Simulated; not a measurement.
The inner images of a band of CH6GaNSSi (11 atoms, charge 0, multiplicity 1) are given out of order.

Method: RKS LDA/def2-SVP.

First end point:

```xyz
11
Properties=species:S:1:pos:R:3
Ga -0.511 0.293 1.901
N -0.046 -0.020 0.170
C 0.040 -1.301 -0.508
S 0.551 -0.826 -2.233
Si 0.408 1.028 -1.160
H -0.502 1.804 2.293
H -0.861 -0.952 2.775
H -0.929 -1.850 -0.554
H 0.808 -1.985 -0.078
H 1.689 1.807 -0.980
H -0.648 2.003 -1.624
```

Last end point:

```xyz
11
Properties=species:S:1:pos:R:3
Ga -0.427 0.361 2.019
N -0.325 0.286 0.206
C 0.028 -0.847 -0.549
S 1.225 -0.224 -1.852
Si -0.285 1.659 -0.997
H -0.759 1.760 2.616
H -0.183 -1.005 2.743
H -0.799 -1.236 -1.199
H 0.484 -1.696 0.014
H 2.254 0.016 -0.974
H -1.212 0.926 -2.026
```

Task: Put them in order from the first end to the last, with their energies above the first end.
A.
```xyz
11
Properties=species:S:1:pos:R:3
Ga -0.481 0.246 1.994
N -0.154 0.109 0.213
C 0.055 -1.082 -0.547
S 0.963 -0.578 -2.097
Si 0.306 1.452 -0.876
H -0.579 1.730 2.473
H -0.633 -1.080 2.801
H -0.889 -1.547 -0.928
H 0.627 -1.872 -0.007
H 1.703 0.724 -1.340
H -0.918 1.897 -1.686
```
B.
```xyz
11
Properties=species:S:1:pos:R:3
Ga -0.493 0.286 1.945
N -0.133 0.053 0.172
C 0.009 -1.226 -0.508
S 0.735 -0.807 -2.166
Si 0.369 1.052 -1.173
H -0.617 1.769 2.419
H -0.628 -1.019 2.797
H -0.966 -1.713 -0.721
H 0.675 -1.938 0.028
H 1.770 1.559 -1.124
H -0.721 1.984 -1.669
```
C.
```xyz
11
Properties=species:S:1:pos:R:3
Ga -0.492 0.311 2.033
N -0.181 0.231 0.247
C 0.097 -0.895 -0.548
S 1.106 -0.246 -1.988
Si -0.115 1.676 -0.880
H -0.720 1.769 2.534
H -0.523 -1.041 2.815
H -0.786 -1.335 -1.082
H 0.651 -1.727 -0.049
H 2.225 0.047 -1.255
H -1.261 1.210 -1.830
```
D.
```xyz
11
Properties=species:S:1:pos:R:3
Ga -0.490 0.271 2.003
N -0.147 0.162 0.223
C 0.091 -0.997 -0.541
S 1.045 -0.429 -2.051
Si 0.110 1.642 -0.832
H -0.646 1.749 2.477
H -0.613 -1.063 2.804
H -0.815 -1.475 -1.000
H 0.663 -1.804 -0.020
H 1.948 0.321 -1.324
H -1.147 1.622 -1.739
```
E.
```xyz
11
Properties=species:S:1:pos:R:3
Ga -0.485 0.272 1.985
N -0.154 0.090 0.207
C 0.037 -1.148 -0.531
S 0.846 -0.688 -2.130
Si 0.311 1.195 -1.063
H -0.597 1.757 2.452
H -0.618 -1.045 2.813
H -0.922 -1.615 -0.838
H 0.652 -1.892 0.019
H 1.785 1.122 -1.239
H -0.855 1.952 -1.674
```

Result: B (+21.4 kJ/mol), E (+133.6 kJ/mol), A (+213.7 kJ/mol), D (+179.7 kJ/mol), C (+146.7 kJ/mol).

Run time: 2.5 min on 2 threads of Arm Neoverse V2 (shared host), peak memory 0.19 GiB.
